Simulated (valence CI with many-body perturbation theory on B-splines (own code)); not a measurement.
## At⁵¹⁺: fill in the table

Method: relativistic CI+MBPT: six valence electrons over a frozen Dirac-Fock core [Ar] 3d10, radial functions for each j: 9 s, 9 p, 8 d, 6 f, 3 g, 1 h, with the one-electron correlation potential Σ1, the two-electron term Σ2, the three-electron term Σ3, Breit, model QED; selected CI, second order for the rest, scaled by the run's own slope (own B-spline code, finite nucleus).

The last digits are not significant, and no measured levels were compared; by estimate large intervals hold to a few tenths of a per cent, small ones and those within an open d or f shell to about a per cent. Among the levels kept, up to 630 cm⁻¹ of a level comes from second order outside the variational space, and about a tenth of that is noise between levels of different J, which matters for small intervals.

| Level | E (cm⁻¹) |
| --- | --- |
| (4s^2 4p1/2^2 4p3/2^2) J=2 | 0 |
| (4s^2 4p1/2^2 4p3/2^2) J=0 | ? |
| (4s^2 4p1/2^2 4p3/2 4d3/2) J=2 | 1559500 |
| (4s^2 4p1/2 4p3/2^3) J=1 | 1585000 |
| (4s^2 4p1/2^2 4p3/2 4d3/2) J=0 | ? |
| (4s^2 4p1/2^2 4p3/2 4d3/2) J=1 | ? |
| (4s^2 4p1/2^2 4p3/2 4d3/2) J=3 | 1599300 |
| (4s^2 4p1/2 4p3/2^3) J=2 | ? |
| (4s^2 4p1/2^2 4p3/2 4d5/2) J=4 | 1911700 |
| (4s^2 4p1/2^2 4p3/2 4d5/2) J=2 | 1945200 |
| (4s^2 4p1/2^2 4p3/2 4d5/2) J=3 | ? |
| (4s^2 4p1/2^2 4p3/2 4d5/2) J=1 | 2088500 |
| (4s 4p1/2^2 4p3/2^3) J=2 | 2660600 |
| (4s 4p1/2^2 4p3/2^3) J=1 | ? |
| (4s^2 4p1/2 4p3/2^2 4d3/2) J=2 [a] | 3100000 |
| (4s^2 4p1/2 4p3/2^2 4d3/2) J=1 [a] | 3100400 |
| (4s^2 4p1/2 4p3/2^2 4d3/2) J=0 | 3105900 |
| (4s^2 4p1/2 4p3/2^2 4d3/2) J=3 [a] | 3138100 |
| (4s^2 4p1/2^2 4d3/2^2) J=2 | 3149000 |
| (4s^2 4p1/2 4p3/2^2 4d3/2) J=4 | 3176800 |

Levels are named by their leading jj configuration (3d3/2^4 stands for four electrons in 3d with j = 3/2), which in mixed levels can hold well under half, so a name can repeat and another be missing. Letters in brackets count levels of one name in rising energy.

Question: The levels stand in rising order. What does the calculation give for the missing energies?

Answer: (4s^2 4p1/2^2 4p3/2^2) J=0 87751; (4s^2 4p1/2^2 4p3/2 4d3/2) J=0 1589000; (4s^2 4p1/2^2 4p3/2 4d3/2) J=1 1594600; (4s^2 4p1/2 4p3/2^3) J=2 1628100; (4s^2 4p1/2^2 4p3/2 4d5/2) J=3 2050200; (4s 4p1/2^2 4p3/2^3) J=1 2782400.

The run behind this took 16 min of wall time on one thread of Intel Xeon at 2.3 GHz. The host was shared with other jobs, which can slow a run.
